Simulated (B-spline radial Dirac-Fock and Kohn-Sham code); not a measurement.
# Ionisation of each subshell: Zr⁴⁺

System: the Zr⁴⁺ ion, configuration [Ar] 3d10 4s2 4p6, inside a Watson sphere of charge -4 and radius 3 Å (a model of the Madelung potential; inside it an electron's potential energy is raised by 19.2 eV); nuclear rms radius 4.2694 fm (A = 90).

These are calculated numbers from a radial atomic solver; the model is multi-electron Dirac-Fock with separately optimised hole states, Breit and Lamb-shift corrections added in first order. Electron correlation is not included. Energies are counted from the vacuum level.

All terms are in eV, carry their sign (relaxation lowers the binding energy) and add up to the binding energy; ⟨r⟩ is the mean radius of the orbital in the initial state.

| subshell | −ε (Koopmans) | relaxation | Gaunt | retardation | self-energy | vacuum polarisation | binding energy | ⟨r⟩ (bohr) |
| --- | --- | --- | --- | --- | --- | --- | --- | --- |
| K (1s) | 18133.5 | -53.51 | -33.45 | 2.44 | -17.30 | 1.94 | 18033.6 | 0.037 |
| L1 (2s) | 2604.8 | -25.70 | -2.65 | 0.12 | -1.96 | 0.20 | 2574.8 | 0.162 |
| L2 (2p1/2) | 2377.7 | -28.48 | -4.90 | 0.53 | 0.19 | -0.01 | 2345.1 | 0.139 |
| L3 (2p3/2) | 2291.3 | -27.82 | -3.48 | 0.60 | 0.02 | -0.01 | 2260.6 | 0.143 |
| M1 (3s) | 477.8 | -7.32 | -0.29 | 0.00 | -0.35 | 0.04 | 469.9 | 0.455 |
| M2 (3p1/2) | 391.8 | -7.50 | -0.62 | 0.07 | 0.04 | 0.00 | 383.8 | 0.453 |
| M3 (3p3/2) | 377.5 | -7.24 | -0.38 | 0.08 | 0.01 | 0.00 | 369.9 | 0.462 |
| M4 (3d3/2) | 226.2 | -8.05 | -0.08 | 0.00 | 0.04 | 0.00 | 218.1 | 0.449 |
| M5 (3d5/2) | 223.6 | -7.95 | 0.01 | 0.00 | 0.03 | 0.00 | 215.7 | 0.452 |
| N1 (4s) | 89.85 | -0.84 | -0.03 | 0.00 | -0.05 | 0.01 | ? | 1.198 |
| N2 (4p1/2) | 62.78 | -0.78 | -0.07 | 0.01 | 0.01 | 0.00 | 61.94 | 1.306 |
| N3 (4p3/2) | 60.76 | -0.74 | -0.04 | 0.01 | 0.00 | 0.00 | 60.00 | 1.330 |

Task: Which binding energy belongs in the row of N1 (4s)?

Result: 88.93 eV, the sum of the terms in that row (to rounding).

For the deepest level, K (1s), the Breit terms make up -0.172 % of the binding energy, QED -0.085 % and orbital relaxation -0.297 %.

Spin-orbit splittings: 2p 84.48 eV, 3p 13.86 eV, 3d 2.40 eV, 4p 1.95 eV.
